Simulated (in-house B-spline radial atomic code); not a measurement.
Spin-orbit splittings of orbital energies (j = l + 1/2 less j = l - 1/2) and ratios of mean radii (lower j over upper j) along the 49-electron series, configuration [Kr] 4d10 4f3. Computed with an all-electron radial atomic-structure program (B-spline basis): Dirac-Hartree-Fock, average of the configuration, finite nuclei.

| ion | Z | splitting of 4d (eV) | radius ratio of 4d | splitting of 4f (eV) | radius ratio of 4f | splitting of 3d (eV) | radius ratio of 3d |
| --- | --- | --- | --- | --- | --- | --- | --- |
| Os27+ | 76 | 18.48 | 0.98234 | 4.3319 | 0.99226 | 72.946 | 0.97467 |
| Ir28+ | 77 | 19.922 | 0.98196 | 4.7557 | 0.99205 | 77.707 | 0.97399 |
| Pt29+ | 78 | 21.446 | 0.98156 | 5.2074 | 0.99184 | 82.702 | 0.97329 |
| Au30+ | 79 | 23.055 | 0.98116 | 5.688 | 0.99163 | 87.938 | 0.97259 |
| Hg31+ | 80 | 24.752 | 0.98075 | 6.1986 | 0.99141 | 93.425 | 0.97187 |
| Tl32+ | 81 | 26.54 | 0.98032 | 6.7406 | 0.99118 | 99.17 | 0.97115 |
| Pb33+ | 82 | 28.422 | 0.9799 | 7.315 | 0.99095 | 105.18 | 0.97041 |
| Bi34+ | 83 | 30.403 | 0.97946 | 7.9231 | 0.99072 | 111.47 | 0.96966 |
| Po35+ | 84 | 32.485 | 0.97901 | 8.5661 | 0.99048 | 118.04 | 0.96891 |
| At36+ | 85 | ? | ? | ? | ? | ? | ? |
| Rn37+ | 86 | ? | ? | ? | ? | ? | ? |
| Fr38+ | 87 | 39.376 | 0.97762 | 10.718 | 0.98973 | 139.55 | 0.96657 |
| Ra39+ | 88 | 41.899 | 0.97714 | 11.513 | 0.98947 | 147.35 | 0.96577 |
| Ac40+ | 89 | 44.542 | 0.97666 | 12.351 | 0.98921 | 155.47 | 0.96496 |
| Th41+ | 90 | 47.309 | 0.97616 | 13.231 | 0.98895 | 163.94 | 0.96414 |
| Pa42+ | 91 | 50.203 | 0.97566 | 14.155 | 0.98868 | 172.76 | 0.96331 |
| U43+ | 92 | 53.23 | 0.97515 | 15.125 | 0.9884 | 181.94 | 0.96246 |
| Np44+ | 93 | ? | ? | ? | ? | ? | ? |
| Pu45+ | 94 | 59.693 | 0.9741 | 17.207 | 0.98784 | 201.41 | 0.96074 |
| Am46+ | 95 | 63.138 | 0.97357 | 18.323 | 0.98756 | 211.73 | 0.95987 |
| Cm47+ | 96 | 66.732 | 0.97302 | 19.49 | 0.98727 | 222.45 | 0.95898 |
| Bk48+ | 97 | 70.479 | 0.97247 | 20.71 | 0.98697 | 233.58 | 0.95808 |
| Cf49+ | 98 | 74.383 | 0.97191 | 21.984 | 0.98668 | 245.14 | 0.95717 |
| Es50+ | 99 | 78.449 | 0.97135 | 23.315 | 0.98637 | 257.13 | 0.95625 |

**Question.** Fill in the row of At36+.

**Answer.** splitting of 4d (eV): 34.672; radius ratio of 4d: 0.97856; splitting of 4f (eV): 9.2454; radius ratio of 4f: 0.99023; splitting of 3d (eV): 124.9; radius ratio of 3d: 0.96814.

**Question.** Fill in the row of Rn37+.

**Answer.** splitting of 4d (eV): 36.968; radius ratio of 4d: 0.97809; splitting of 4f (eV): 9.9621; radius ratio of 4f: 0.98998; splitting of 3d (eV): 132.07; radius ratio of 3d: 0.96736.

**Question.** Fill in the row of Np44+.

**Answer.** splitting of 4d (eV): 56.391; radius ratio of 4d: 0.97463; splitting of 4f (eV): 16.142; radius ratio of 4f: 0.98813; splitting of 3d (eV): 191.48; radius ratio of 3d: 0.96161.

**Question.** With what power of Z does the column «splitting of 3d (eV)» change over this range?

**Answer.** A fit of the logarithm of its size against log Z from Z = 76 to 99 has slope 4.76. An unscreened hydrogenic electron would give 4 at low Z; screening and relativity both raise the apparent power.

Run times: 24 timed runs behind this took 0.6 to 1.4 s of wall time each (median 0.91 s), on one thread (processor not recorded).
